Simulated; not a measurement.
Reactions of `O=CC[SiH3]`.

Calculated with an electronic-structure code (gas phase, PBE0-D4/def2-TZVP geometries, no zero-point term in ΔE). CCSD(T)/CBS adds triple-zeta CCSD(T) − MP2 to the extrapolated MP2 energy (def2 sets, frozen cores). This one scheme is used for every species. Functionals use def2-TZVPP. Elements past krypton have def2 core potentials. For Ge, In, Sc outer-core shells are correlated without core-valence functions, which leaves a few kJ/mol of doubt a bond. Scalar relativity is left out up to krypton. Each species was taken in one conformer, which may not be the lowest.

```json
{"reaction": "`O=CC[SiH3]` + CH₃OH → `COCC=O` + SiH₄", "CCSD/CBS(def2) (eV)": "0.78", "PBE-D4 (eV)": "0.74", "CCSD(T)/CBS(def2) (eV)": "0.78"}
{"reaction": "`O=CC[SiH3]` → `C=C[SiH2]O`", "CCSD/CBS(def2) (eV)": "-1.25", "PBE-D4 (eV)": "-0.96", "CCSD(T)/CBS(def2) (eV)": "-1.23"}
{"reaction": "`O=CC[SiH3]` → `C=C(O)[SiH3]`", "CCSD/CBS(def2) (eV)": "0.48", "PBE-D4 (eV)": "0.46", "CCSD(T)/CBS(def2) (eV)": "0.46"}
{"reaction": "`O=CC[SiH3]` + `N[SiH](N)N` → `N[SiH](N)N[SiH3]` + acetaldehyde", "CCSD/CBS(def2) (eV)": "-0.64", "PBE-D4 (eV)": "-0.58", "CCSD(T)/CBS(def2) (eV)": "-0.63"}
{"reaction": "`O=CC[SiH3]` → `[SiH3]C1CO1`", "CCSD/CBS(def2) (eV)": "1.19", "PBE-D4 (eV)": "1.10", "CCSD(T)/CBS(def2) (eV)": "1.18"}
{"reaction": "`O=CC[SiH3]` + `F[SiH2][GeH3]` → `F[SiH2][GeH2][SiH3]` + acetaldehyde", "CCSD/CBS(def2) (eV)": "-0.31", "PBE-D4 (eV)": "-0.39", "CCSD(T)/CBS(def2) (eV)": "-0.31"}
{"reaction": "`O=CC[SiH3]` + `[OH][In]([OH])[SH]` → `[OH][In]([SH])[O][SiH3]` + acetaldehyde", "CCSD/CBS(def2) (eV)": "-1.19", "PBE-D4 (eV)": "-0.99", "CCSD(T)/CBS(def2) (eV)": "-1.16"}
{"reaction": "`O=CC[SiH3]` + `[NH2][AlH][SiH3]` → `[NH2][Al]([SiH3])[CH2][SiH3]` + `C=O`", "CCSD/CBS(def2) (eV)": "-0.27", "PBE-D4 (eV)": "-0.24", "CCSD(T)/CBS(def2) (eV)": "-0.28"}
{"reaction": "`O=CC[SiH3]` + `[NH2][Sc]([OH])[O][SiH3]` → `[NH2][Sc]([O][SiH3])[O][SiH3]` + acetaldehyde", "CCSD/CBS(def2) (eV)": "-1.26", "PBE-D4 (eV)": "-1.09", "CCSD(T)/CBS(def2) (eV)": "-1.23"}
{"reaction": "`O=CC[SiH3]` + `OC[SiH2]O` → `O=CO[SiH2]CO` + `C[SiH3]`", "CCSD/CBS(def2) (eV)": "-0.45", "PBE-D4 (eV)": "-0.52", "CCSD(T)/CBS(def2) (eV)": "-0.46"}
```

Largest T1 diagnostic: 0.016, for `[OH][In]([OH])[SH]`.

Wall times of runs on species here (4 to 15 atoms): PBE-D4/def2-TZVPP single point (22 runs), 0.4 to 9.5 s each on 2 to 4 threads, plus one NVIDIA H100 GPU for 3 of the runs; PBE0-D4/def2-TZVPP single point (22 runs), 0.35 to 6.5 s each on 2 to 4 threads, plus one NVIDIA H100 GPU for 3 of the runs; CCSD(T)/def2-TZVPP single point (22 runs), 1 s to 17 min each on 2 to 4 threads, plus one NVIDIA H100 GPU for 3 of the runs; PBE0-D4/def2-TZVP vibrational analysis (18 runs), 4 s to 4 min each on 2 to 4 threads, plus one NVIDIA H100 GPU for 2 of the runs. They ran on various AMD EPYC, Arm Neoverse and Intel Xeon processors (where recorded). Some hosts and some GPUs were shared, so the times are rough. The program was a development build.
